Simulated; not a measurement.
`CNBB(O)S` + `O=CO` → `O=COB(O)S` + `BNC`  (cleavage of the B–B bond)

Gas-phase electronic energies from the program, PBE0-D4/def2-TZVP geometries. CCSD(T)/CBS adds triple-zeta CCSD(T) − MP2 to the extrapolated MP2 energy (def2 sets, frozen cores). This one scheme is used for every species. Functionals use def2-TZVPP. One conformer a species, not always the lowest.

`CNBB(O)S`:

Cartesian coordinates in Å:
```
C -1.215 2.004 0.343
N -0.307 0.957 -0.062
B -0.254 -0.343 0.409
B 0.888 -1.445 -0.213
O 0.693 -2.792 -0.283
S 2.468 -0.799 -0.836
H -0.675 2.864 0.752
H -1.882 1.617 1.113
H -1.822 2.355 -0.497
H 0.350 1.245 -0.775
H -1.065 -0.649 1.249
H -0.157 -3.053 0.082
H 2.979 -1.961 -1.282
```

`O=CO`:

Z-matrix (Å, degrees):
```
C
O 1 1.194
O 1 1.335 2 125.1
H 1 1.099 2 125.1 3 -180.0
H 3 0.969 1 107.3 2 0.0
```

`O=COB(O)S`:

Cartesian coordinates in Å:
```
O 0.449 0.780 1.900
C -0.169 -0.229 1.693
O -0.462 -0.736 0.497
B -0.066 -0.126 -0.715
O 0.638 1.014 -0.769
S -0.597 -1.027 -2.188
H -0.574 -0.864 2.492
H 0.823 1.338 0.129
H -0.042 -0.151 -3.040
```

`BNC`:

Cartesian coordinates in Å:
```
B 0.617 -0.868 -0.922
N -0.391 -0.132 -0.325
C -0.275 0.711 0.842
H 1.719 -0.829 -0.453
H 0.357 -1.522 -1.891
H -1.320 -0.163 -0.716
H 0.755 0.686 1.197
H -0.535 1.749 0.615
H -0.926 0.368 1.652
```

CCSD(T)/CBS gives -28.7 kcal/mol.

Problem. Another level gave -27.0 kcal/mol. Which?
A. PBE0-D4/def2-TZVPP
B. BHLYP/def2-TZVPP
C. LC-ωPBE/def2-TZVPP
D. r2SCAN0/def2-TZVPP

Solution. A. PBE0-D4 -27.0, BHLYP -31.5, LC-ωPBE -28.0, r2SCAN0 -29.6 kcal/mol.

Largest T1 diagnostic among the species: 0.016.

From r2SCAN to r2SCAN0 (25 % exact exchange), in def2-TZVPP and without D4, ΔE moves by −1.0 kcal/mol. In def2-TZVPP, CCSD(T) changes the Hartree–Fock value by +4.7 kcal/mol (the triples alone add +0.5 kcal/mol) and MP2 changes it by +4.2 kcal/mol.

CCSD(T)/CBS has its own doubt, a few kJ/mol and more with outer-core shells, so smaller differences from it don't rank the levels.

Wall times of runs on species here (5 to 13 atoms): LC-wPBE/def2-TZVPP single point (4 runs), 0.85 to 3.4 s each; PBE0-D4/def2-TZVPP single point (4 runs), 0.85 to 4 s each; PBE0-D4/def2-TZVP relaxation (4 runs), 4.7 s to 2.7 min each; CCSD(T)/def2-TZVPP single point (4 runs), 10 s to 16 min each; PBE0-D4/def2-TZVP vibrational analysis (4 runs), 28 s to 4.1 min each. They ran on 2 to 4 threads of various AMD EPYC and Arm Neoverse processors (where recorded). Some hosts were shared, so the times are rough. The program was a development build.
